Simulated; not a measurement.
Calculated with an electronic-structure code (gas phase, PBE0-D4/def2-TZVP geometries, no zero-point term in ΔE). CCSD(T)/CBS is the MP2 limit (def2-TZVPP, def2-QZVPP) plus CCSD(T) − MP2 in def2-TZVPP, frozen cores. This one scheme is used for every species. For Br outer-core shells are correlated without core-valence functions, which leaves a few kJ/mol of doubt a bond. Scalar relativity is left out up to krypton. One conformer a species, not always the lowest.

`[SiH3][CH2][AlH][Br]` + NH₃ → `NC[SiH3]` + `[AlH2][Br]`  (substitution at a C–Al bond)

```
               species  CCSD/CBS(def2) energy (Eh)
`[SiH3][CH2][AlH][Br]`                 -3146.12161
                   NH₃                   -56.50119
            `NC[SiH3]`                  -386.00718
          `[AlH2][Br]`                 -2816.57158
```

(1) Work out ΔE.

Largest T1 diagnostic among the species: 0.010.

## Answers

(1) ΔE = (-386.00718) + (-2816.57158) − (-3146.12161) − (-56.50119) = 0.04404 Eh = +27.6 kcal/mol. CCSD(T)/CBS gives +28.2 kcal/mol.

The D4 term adds +1.1 kcal/mol with B3LYP and +0.7 kcal/mol with PBE0; it sums over pairs of atoms, weighted by their polarisabilities, and B3LYP, whose exchange is more repulsive, gets the larger term. In def2-TZVPP, CCSD(T) changes the Hartree–Fock value by +3.9 kcal/mol (the triples alone add +0.6 kcal/mol) and MP2 changes it by +5.6 kcal/mol.

B3LYP here is the variant with VWN-RPA as its local correlation; programs differ in this.

Wall-clock times of runs on species here (4 to 10 atoms): PBE0-D4/def2-TZVPP single point (4 runs), 0.46 to 3.6 s each on 2 to 4 threads; PBE0-D4/def2-TZVP relaxation (4 runs), 2.4 to 44 s each on 2 to 4 threads; MP2/def2-QZVPP single point (2 runs), 14 to 24 s each on 2 to 4 threads; PBE0-D4/def2-TZVP vibrational analysis (3 runs), 7.5 to 81 s each on 2 threads. They ran on various AMD EPYC and Arm Neoverse processors. The hosts were shared, and the program was a development build.
